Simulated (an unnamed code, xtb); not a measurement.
## Two isomers of C4H5BCl2S

We compare X, `C=C/C=C\SB(Cl)Cl`, a singlet, with Y, `ClB(Cl)[C@@H]1C=CSC1`, a singlet. Both are isolated molecules in the gas phase, relaxed with r2SCAN-D4/def2-SVP; the shapes shown needn't be the lowest conformers.

X (Å):

```xyz
13

C     3.7823   -0.1235   -1.0647
C     2.7680    0.5918   -0.5410
C     1.3720    0.2570   -0.7274
C     0.3041    0.9265   -0.2351
B    -1.2207    2.8731    1.1495
Cl   -1.3860    4.3140    2.1412
Cl   -2.6595    2.0177    0.6120
S     0.4589    2.3781    0.7548
H     4.8248    0.1610   -0.9017
H     3.5931   -1.0152   -1.6722
H     2.9954    1.4797    0.0626
H     1.1534   -0.6326   -1.3310
H    -0.7177    0.5914   -0.4330
```

Y (Å):

```yaml
atoms:
  - { symbol: C, position_ang: [0.0624, -1.4393, 1.1652] }
  - { symbol: C, position_ang: [1.1821, -0.7805, 1.9618] }
  - { symbol: C, position_ang: [2.0601, -0.0897, 1.2086] }
  - { symbol: C, position_ang: [0.5442, -1.5098, -0.2959] }
  - { symbol: B, position_ang: [-1.1187, -0.4486, 1.4836] }
  - { symbol: Cl, position_ang: [-1.9147, -0.5263, 3.0555] }
  - { symbol: Cl, position_ang: [-1.6257, 0.7919, 0.3484] }
  - { symbol: S, position_ang: [1.8220, -0.1894, -0.5233] }
  - { symbol: H, position_ang: [-0.1673, -2.4470, 1.5538] }
  - { symbol: H, position_ang: [1.2039, -0.7983, 3.0539] }
  - { symbol: H, position_ang: [2.8886, 0.5138, 1.5886] }
  - { symbol: H, position_ang: [1.0242, -2.4778, -0.5114] }
  - { symbol: H, position_ang: [-0.2602, -1.3409, -1.0266] }
```

Estimate E(Y) − E(X) at the level CCSD(T)/def2-SVP + ΔMP2/def2-TZVPP.

Too close to call at this level: CCSD(T)/def2-SVP + ΔMP2/def2-TZVPP gives E(Y) − E(X) = +0.66 kcal/mol.

Level by level:

```tsv
level	geometry	E(Y) − E(X) (kcal/mol)	departure from the last row (kcal/mol)	job, with rough time for the two
GFN2-xTB	GFN2-xTB	−10.08	−10.73	optimisation
HF/STO-3G	GFN2-xTB	−22.73	−23.39	single point, 0.5 s
r2SCAN-D4/def2-SVP//GFN2-xTB	GFN2-xTB	+2.76	+2.10	single point, 4.9 s
r2SCAN-D4/def2-SVP	r2SCAN-D4/def2-SVP	+1.67	+1.02	optimisation, 57 s
HF/def2-SVP	r2SCAN-D4/def2-SVP	+5.43	+4.77	part of the CCSD(T) run
MP2/def2-SVP	r2SCAN-D4/def2-SVP	−0.86	−1.52	part of the CCSD(T) run
CCSD(T)/def2-SVP	r2SCAN-D4/def2-SVP	+1.75	+1.09	single point
CCSD(T)/def2-SVP + ΔMP2/def2-TZVPP	r2SCAN-D4/def2-SVP	+0.66		single point, 1.7 min
```

As drawn, Y has 1 C–B, 1 C–C, 1 C–S in place of 1 C=C, 1 B–S. Structure X has no ring, Y a 5-membered ring.

The largest departure from CCSD(T)/def2-SVP + ΔMP2/def2-TZVPP is that of HF/STO-3G, 23.39 kcal/mol. The last row adds to CCSD(T) the change of the MP2 difference between the two basis sets, here −1.09 kcal/mol.

With thermal terms from frequencies at re-optimised GFN2-xTB minima (ideal gas, soft modes damped towards free rotors, one conformer each, 298.15 K, 1 atm): on the last row, ΔE + ΔZPE = +2.25, ΔH = +1.45, ΔG = +3.31 kcal/mol.

The correlated steps freeze 20 core orbitals. Mirror images aren't counted in ΔG. Run with the unnamed code, xtb 6.7.1; the last row on 4 threads of Arm Neoverse V1 on a shared host.
